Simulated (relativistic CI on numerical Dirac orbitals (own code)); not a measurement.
**U⁷⁺: q coefficients**

Method of calculation: Dirac-Coulomb-Breit CI, orbitals from a KLI potential per configuration, derivatives by finite differences, unscaled Slater integrals, QED left out (own radial code, finite nucleus).

Configurations in the expansion (outside the closed core [Xe] 4f14 5d10): 6s2.6p5, 6s2.6p4.5f, 6s.6p6, 6s2.6p4.6d, 6s2.6p3.5f.6d, 6s2.6p4.6f. Double excitations out of closed p, d and f shells are left out; levels of such configurations are missing from the list, as are those of other unlisted configurations, and high levels can miss mixing partners.

With x = (α/α₀)² − 1 an excitation energy changes as ω = ω₀ + qx; K = 2q/ω₀ is the relative enhancement. Terms are leading LS components, so labels can repeat.

Lowest level 6s2.6p5 2P°_3/2.

| Level | ω₀ (cm⁻¹) | q (cm⁻¹) | K |
| --- | --- | --- | --- |
| 6s2.6p4.5f 4F°_5/2 | 81818.7 | 59230 | 1.45 |
| 6s2.6p4.5f 4D°_1/2 | 83081.0 | 86180 | 2.07 |
| 6s2.6p4.5f 4F°_7/2 | 84122.8 | 61840 | 1.47 |
| 6s2.6p4.5f 2D°_3/2 | 85576.5 | 59180 | 1.38 |
| 6s2.6p4.5f 4F°_9/2 | 88725.9 | 62420 | 1.41 |
| 6s2.6p4.5f 2G°_9/2 | 93045.0 | 62220 | 1.34 |
| 6s2.6p4.5f 4G°_11/2 | 94973.7 | 63110 | 1.33 |
| 6s2.6p4.5f 2D°_3/2 | 102155.5 | 64370 | 1.26 |
| 6s2.6p4.5f 2F°_5/2 | 102552.4 | 64450 | 1.26 |
| 6s2.6p5 2P°_1/2 | 103459.2 | 110700 | 2.14 |
| 6s2.6p4.5f 2F°_7/2 | 106564.4 | 66300 | 1.24 |
| 6s2.6p4.5f 2F°_5/2 | 116025.7 | 65570 | 1.13 |
| 6s2.6p4.5f 2F°_7/2 | 119900.2 | 68690 | 1.15 |
| 6s2.6p4.5f 4F°_3/2 | 168565.7 | 191300 | 2.27 |
| 6s2.6p4.5f 4F°_5/2 | 178116.1 | 193700 | 2.17 |
| 6s2.6p4.5f 4G°_9/2 | 181023.3 | 197600 | 2.18 |
| 6s2.6p4.5f 4G°_7/2 | 182918.8 | 194900 | 2.13 |
| 6s2.6p4.5f 2H°_9/2 | 185188.0 | 192600 | 2.08 |
| 6s2.6p4.5f 2P°_1/2 | 189783.1 | 196800 | 2.07 |
| 6s2.6p4.5f 2P°_3/2 | 190471.8 | 197500 | 2.07 |
| 6s2.6p4.5f 2D°_5/2 | 190903.0 | 199200 | 2.09 |
| 6s2.6p4.5f 2G°_7/2 | 191657.0 | 200300 | 2.09 |
| 6s2.6p4.5f 2H°_11/2 | 192381.8 | 199600 | 2.07 |

At this charge configurations can still be misplaced by up to about 7 % of their energy. Levels and lines within the n = 5 or 6 shells can be off by up to 10 % or somewhat more, and those that change n by about 2 %, since core polarisation is missing. Levels that differ in their count of f electrons can be misplaced by several ten thousand cm⁻¹, since the correlation energy of f electrons is missing or only estimated; rates across such gaps can be off by orders of magnitude.
